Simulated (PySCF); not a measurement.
2-chlorosilylpropan-2-ol (C₃H₉ClOSi), SMILES [SiH2](Cl)C(O)(C)C. Atoms are numbered in the order given.

```xyz
15

C     -0.3265     1.9834     1.3163
C     -0.5484     0.6659     0.5739
C     -1.3155    -0.3476     1.4312
O     -1.2870     0.9929    -0.6158
Si     1.1354    -0.0411    -0.0263
Cl     0.6127    -1.5790    -1.3654
H     -1.3097     2.4209     1.5916
H      0.2000     2.7188     0.6758
H      0.2582     1.8323     2.2459
H     -0.7847    -0.5693     2.3798
H     -1.4540    -1.3059     0.8888
H     -2.3192     0.0603     1.6742
H     -1.3674     0.1652    -1.1325
H      1.9955    -0.6474     1.0491
H      1.9077     0.9896    -0.7948
```
Charge 0, spin multiplicity 1.

Geometry: PBE-D3(BJ)/def2-SVP. Other conformers were not sampled.

Level of theory: PySCF with PBE/def2-TZVP.

Atomic charges (e):

| atom | meta-Löwdin | Löwdin | IAO |
|---|---|---|---|
| C1 | -0.35 | -0.29 | -0.43 |
| C2 | 0.05 | -0.55 | 0.00 |
| C3 | -0.36 | -0.30 | -0.44 |
| O4 | -0.52 | 0.02 | -0.54 |
| Si5 | 0.60 | 0.04 | 0.72 |
| Cl6 | -0.31 | 0.18 | -0.32 |
| H7 | 0.12 | 0.13 | 0.15 |
| H8 | 0.12 | 0.13 | 0.15 |
| H9 | 0.12 | 0.13 | 0.14 |
| H10 | 0.12 | 0.13 | 0.14 |
| H11 | 0.11 | 0.13 | 0.14 |
| H12 | 0.12 | 0.13 | 0.15 |
| H13 | 0.33 | 0.17 | 0.34 |
| H14 | -0.08 | -0.03 | -0.11 |
| H15 | -0.07 | -0.02 | -0.10 |

Computed Mayer and Wiberg (Löwdin basis) orders of the bonds:
```csv
bond,Mayer,Wiberg
C1–C2,0.95,1.23
C2–C3,0.99,1.23
C2–O4,0.99,1.48
C2–Si5,0.97,1.00
Si5–Cl6,1.10,1.73
C1–H7,0.95,0.88
C1–H8,0.96,0.89
C1–H9,0.96,0.89
C3–H10,0.95,0.89
C3–H11,0.95,0.89
C3–H12,0.96,0.89
O4–H13,0.88,0.99
Si5–H14,0.91,0.93
Si5–H15,0.93,0.93
```
